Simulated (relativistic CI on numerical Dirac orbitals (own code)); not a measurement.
# Crystal-field levels of Es³⁺, 5f10

Calculated by Dirac-Coulomb-Breit CI, separate exchange-only KLI orbitals for each configuration, a model potential for QED, valence Slater integrals scaled by 0.85, one configuration in a parametric crystal field (own radial code).

Field parameters in Wybourne normalisation; cubic f-shell fields have B⁴₄ = √(5/14) B⁴₀ and B⁶₄ = −√(7/2) B⁶₀. The field is a parameter set, without covalency.

S and J are read from ⟨S²⟩ = S(S + 1) and ⟨J²⟩ = J(J + 1) of each level; they are not fictitious spins.

Oh, B40 = 6440, B60 = 1660 cm⁻¹, the lowest 10 levels:

```json
{"E (cm⁻¹)": "0.0", "Degeneracy": "2", "Irrep": "E", "S": "1.81", "J": "7.98"}
{"E (cm⁻¹)": "73.5", "Degeneracy": "3", "Irrep": "T1", "S": "1.81", "J": "7.98"}
{"E (cm⁻¹)": "421", "Degeneracy": "1", "Irrep": "A1", "S": "1.80", "J": "7.98"}
{"E (cm⁻¹)": "922", "Degeneracy": "3", "Irrep": "T1", "S": "1.79", "J": "7.99"}
{"E (cm⁻¹)": "980", "Degeneracy": "3", "Irrep": "T2", "S": "1.78", "J": "7.98"}
{"E (cm⁻¹)": "1200", "Degeneracy": "2", "Irrep": "E", "S": "1.78", "J": "7.99"}
{"E (cm⁻¹)": "1411", "Degeneracy": "3", "Irrep": "T2", "S": "1.77", "J": "7.99"}
{"E (cm⁻¹)": "10710", "Degeneracy": "3", "Irrep": "T1", "S": "1.81", "J": "6.57"}
{"E (cm⁻¹)": "10965", "Degeneracy": "3", "Irrep": "T2", "S": "1.79", "J": "6.48"}
{"E (cm⁻¹)": "11326", "Degeneracy": "3", "Irrep": "T2", "S": "1.85", "J": "6.70"}
```

D3d, B20 = 870, B40 = -1950, B43 = -2020, B60 = 1520, B63 = 930, B66 = 1240 cm⁻¹, the lowest 10 levels:

```csv
E (cm⁻¹),Degeneracy,Irrep,S,J
0.0,2,E,1.80,8.00
24.6,1,A2,1.80,8.00
29.3,2,E,1.80,8.00
127,1,A1,1.80,8.00
251,2,E,1.80,8.00
333,1,A2,1.79,8.00
426,2,E,1.79,8.00
449,1,A1,1.79,8.00
534,2,E,1.79,8.00
673,2,E,1.78,7.99
```

C2v, B20 = -1370, B22 = 550, B40 = -2300, B42 = 830, B44 = -1170, B60 = -1470, B62 = -740, B64 = 0, B66 = -230 cm⁻¹, the lowest 10 levels:

```json
{"E (cm⁻¹)": "0.0", "Degeneracy": "1", "S": "1.80", "J": "8.00"}
{"E (cm⁻¹)": "31.1", "Degeneracy": "1", "S": "1.80", "J": "8.00"}
{"E (cm⁻¹)": "56.4", "Degeneracy": "1", "S": "1.80", "J": "8.00"}
{"E (cm⁻¹)": "69.7", "Degeneracy": "1", "S": "1.80", "J": "8.00"}
{"E (cm⁻¹)": "96.0", "Degeneracy": "1", "S": "1.80", "J": "8.00"}
{"E (cm⁻¹)": "108", "Degeneracy": "1", "S": "1.80", "J": "8.00"}
{"E (cm⁻¹)": "110", "Degeneracy": "1", "S": "1.80", "J": "8.00"}
{"E (cm⁻¹)": "124", "Degeneracy": "1", "S": "1.80", "J": "8.00"}
{"E (cm⁻¹)": "143", "Degeneracy": "1", "S": "1.80", "J": "8.00"}
{"E (cm⁻¹)": "314", "Degeneracy": "1", "S": "1.79", "J": "8.00"}
```

The next free-ion level lies 10648 cm⁻¹ above the lowest; the field splits the ground level into components whose J stays near 8 as long as their spread is small against that gap.

Levels of this model without a field, named by their leading LS term: ⁵I8 0, ⁵I7 10648, ³G5 11612, ⁵I6 13795, ³D2 14071, ⁵F4 18634, ⁵I5 19409, ⁵F4 19629 cm⁻¹.
